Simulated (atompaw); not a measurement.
# promethium (Pm): PAW (atompaw) pseudisation with PBE, scalar-relativistic reference atom.

Input for atompaw 4.2.0.5:

```
Pm 61
GGA-PBE scalarrelativistic loggrid 2001 logderivrange -11 5 401
6 6 5 4 0 0
6 1 0
5 2 0
4 3 5
0 0 0
c
c
c
c
v
v
c
c
c
v
v
c
v
v
v
3
3.00 2.30 2.25 1.75
n
n
n
y
1.95
n
custom rrkj vanderbiltortho besselshape
4 0 troulliermartins
1.55
2.25
2.50
3.00
1.05
1.00
1.05
1.05
PWSCFOUT
UPFDX 0.0125d0 UPFXMIN -7.d0 UPFZMESH 61.d0
END
```

Command:

```bash
atompaw < Pm.input > Pm.log
```

The program printed (summary file):

```
[... start of the log left out ...]
         rc =    3.0147036244253580
        irc =         1515
   rc_shape =    2.3017175618007055
    rc_vloc =    2.2556023089163397
    rc_core =    1.7573485646699991
   Vloc: Norm-conserving Troullier-Martins with l= 4;e=   0.0000E+00
   Projector type: RRKJ pseudization + Vanderbilt ortho.
   Bessel compensation charge shape zeroed at   2.3017E+00

 Number of basis functions     8
 No.   n  nodes  l      Energy         Cp coeff         Occ
  1    5    4    0   -0.3077645E+01 -0.9898143E+01  0.2000000E+01
  2    6    5    0   -0.2603768E+00 -0.3558966E+02  0.2000000E+01
  3    5    3    1   -0.1666401E+01 -0.2564430E+01  0.6000000E+01
  4    6    4    1   -0.8968137E-01 -0.4303864E+01  0.0000000E+00
  5    4    1    2   -0.9022642E+01 -0.1775580E+00  0.1000000E+02
  6    5    2    2   -0.1325591E+00 -0.1557983E+01  0.0000000E+00
  7    4    0    3   -0.1582990E+00  0.4588819E+02  0.5000000E+01
  8  999    1    3    0.1950000E+01  0.1068983E+03  0.0000000E+00

 Eigenvalues of overlap operator (in the basis of projectors):
    1       -4.24955624E-01
    2       -7.62264321E-03
    3        7.08070380E-01
    4        2.19619164E+00
    5        2.79793874E+01
    6        4.88978717E+01
    7        2.63169964E+02
    8        5.21104595E+04

The overlap operator has at least one negative eigenvalue!
It might be not positive definite...
Program is stopping.
This probably means that your projectors are too similar
or that your PAW basis is incomplete.
Advice: try to change your input parameters (f.i. : reference energies).
```

The run stopped because the overlap operator built from these waves and projectors is not positive definite.

The run took about 25 s on one core of a shared server CPU.
